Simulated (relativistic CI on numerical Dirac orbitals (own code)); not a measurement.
## One change at a time: No XXII

Base calculation: Dirac-Coulomb-Breit CI, KLI orbitals optimised for each configuration, model QED, unscaled Slater integrals.

Configuration list (outside the closed core [Xe] 4f14): 5d10 5f 6s2, 5d10 5f2 6s, 5d10 5f 6s 6p, 5d10 6s2 6p, 5d10 6s 6p2, 5d10 5f 6s 6d, 5d10 6s2 5g, 5d9 5f2 6s2, 5d10 6s2 6d, 5d10 5f2 6d, 5d10 5f 6s 6f, 5d10 5f3, 5d9 5f4, 5d10 6s 6p 6d, 5d10 6p2 6d, 5d10 6p 6d2. Double excitations out of closed p, d and f shells are left out; levels of such configurations are missing from the list, as are those of other unlisted configurations, and high levels can miss mixing partners.

Variants: (1) QED terms removed. Shifts of the energy above 5d10 5f 6s2 2F°_5/2, in cm⁻¹, for the lowest level and the first level of each name with at least 55 % of one term (blank where a level changes its place among those of its configuration and J or its character, or is not in the variant):

| Level | Base | Δ(1) |
| --- | --- | --- |
| 5d10 5f 6s2 2F°_5/2 | 0.0 | 0.0 |
| 5d10 5f 6s2 2F°_7/2 | 31093.1 | -113.6 |
| 5d10 5f2 6s 4H_7/2 | 95626.3 | +3804.8 |
| 5d10 5f2 6s 4H_9/2 | 103140.6 | +3796.1 |
| 5d10 5f2 6s 4F_3/2 | 108561.3 | +3792.3 |
| 5d10 5f2 6s 4F_5/2 | 114477.4 | +3785.1 |
| 5d10 5f2 6s 4H_11/2 | 126443.0 | +3690.1 |
| 5d10 5f2 6s 4F_7/2 | 131731.0 | +3693.0 |
| 5d10 5f2 6s 2H_9/2 | 139581.2 | +3696.6 |
| 5d10 5f2 6s 4H_13/2 | 144626.9 | +3639.2 |
| 5d10 5f2 6s 4P_1/2 | 146974.5 | +3771.3 |
| 5d10 6s2 6p 2P°_1/2 | 152806.0 | -1092.6 |
| 5d10 5f2 6s 4P_3/2 | 157510.2 | +3698.5 |
| 5d10 5f2 6s 2I_13/2 | 174437.8 | +3639.3 |

At this charge transitions that keep the count of f electrons are usually good to a few per cent. Terms inside the open d or f shell come out 10 to 20 % too wide with unscaled integrals. Levels that differ in their count of f electrons can be misplaced by several ten thousand cm⁻¹, since the correlation energy of f electrons is missing or only estimated; rates across such gaps can be off by orders of magnitude.

Ionisation energy from one configuration of each of the two ions, the ground ones as tabulated or assumed: base 459.828 eV. The NIST ASD value (theoretical) is 475 ± 24 eV.

LS names give the leading component of a level, which can be under half, so a name can repeat, a term be missing and a line seem to break the LS rules.

Cost: of two timed runs behind this, the shorter took 2.5 s of wall time and the longer 2.8 s, on one thread of Intel Xeon Platinum 8375C (Ice Lake). The hosts were shared, so the times are rough.
